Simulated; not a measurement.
Isolated molecules relaxed with PBE0-D4/def2-TZVP; ΔE leaves out vibrations. CCSD(T)/CBS adds triple-zeta CCSD(T) − MP2 to the extrapolated MP2 energy (def2 sets, frozen cores). DFT in def2-TZVPP. def2 core potentials past Kr. For Sn outer-core shells are correlated without core-valence functions, which leaves a few kJ/mol of doubt a bond. One conformer a species, not always the lowest.

Consider the ligand exchange at the Si–C bond: `FC1([SiH3])COC1` + `[OH][Sn][Cl]` → `[SiH3][O][Sn][Cl]` + `FC1COC1`.

`FC1([SiH3])COC1`:

```xyz
13

F    -1.723    0.071   -0.760
C    -0.464    0.048   -0.175
Si    0.591   -1.275   -1.033
C     0.159    1.435    0.007
O     0.326    1.213    1.412
C    -0.493    0.040    1.356
H     1.928   -1.275   -0.386
H     0.724   -0.943   -2.474
H    -0.052   -2.603   -0.868
H    -0.562    2.231   -0.211
H     1.109    1.649   -0.491
H    -1.505    0.215    1.740
H    -0.038   -0.805    1.882
```

`[OH][Sn][Cl]`:

Z-matrix (Å, degrees):
```
O
Sn 1 1.974
H 1 0.961 2 114.9
Cl 2 2.361 1 94.3 3 -180.0
```

`[SiH3][O][Sn][Cl]`:

Z-matrix (Å, degrees):
```
Si
O 1 1.642
H 1 1.487 2 111.1
H 1 1.487 2 108.3 3 119.4
H 1 1.487 2 111.0 3 -121.2
Sn 2 1.963 1 140.0 3 60.1
Cl 6 2.379 2 96.9 1 0.1
```

`FC1COC1`:

Z-matrix (Å, degrees):
```
C
C 1 1.524
F 1 1.371 2 115.8
C 1 1.524 2 84.9 3 116.3
H 1 1.091 2 115.6 3 -127.7
O 2 1.435 1 90.9 3 -125.9
H 2 1.096 1 112.3 3 -11.2
H 2 1.093 1 117.7 3 118.2
H 4 1.096 1 112.3 2 -105.1
H 4 1.093 1 117.7 2 125.5
```

| level | ΔE (kcal/mol) |
| --- | --- |
| PBE0 | -30.0 |
| MP2/CBS(def2) | -32.3 |

Q: What does CCSD(T)/CBS give? (Best estimate.)

A: the program gave: -31.5 kcal/mol. The listed levels differ from it by 1.5, -0.8 kcal/mol.

Largest T1 diagnostic among the species: 0.017.

In def2-TZVPP, CCSD(T) changes the Hartree–Fock value by +6.6 kcal/mol (the triples alone add +1.0 kcal/mol) and MP2 changes it by +5.9 kcal/mol. From PBE to PBE0 (25 % exact exchange), in def2-TZVPP and without D4, ΔE moves by −2.3 kcal/mol.

CCSD(T)/CBS has its own doubt, a few kJ/mol and more with outer-core shells, so smaller differences from it don't rank the levels.

Wall times of runs on species here (4 to 13 atoms): PBE0-D4/def2-TZVPP single point (4 runs), 0.75 to 5 s each on 2 to 4 threads, plus one NVIDIA H100 GPU for one of the runs; PBE0-D4/def2-TZVP relaxation (4 runs), 6.5 to 43 s each on 2 to 4 threads, plus one NVIDIA H100 GPU for one of the runs; CCSD(T)/def2-TZVPP single point (4 runs), 6.5 s to 2.9 min each on 2 to 4 threads, plus one NVIDIA H100 GPU for one of the runs; PBE0-D4/def2-TZVP vibrational analysis (2 runs), 16 s to 2.8 min each on 2 to 4 threads. They ran on AMD EPYC 7R13 or Arm Neoverse V2 (where recorded). Some hosts and some GPUs were shared, so the times are rough. The program was a development build.
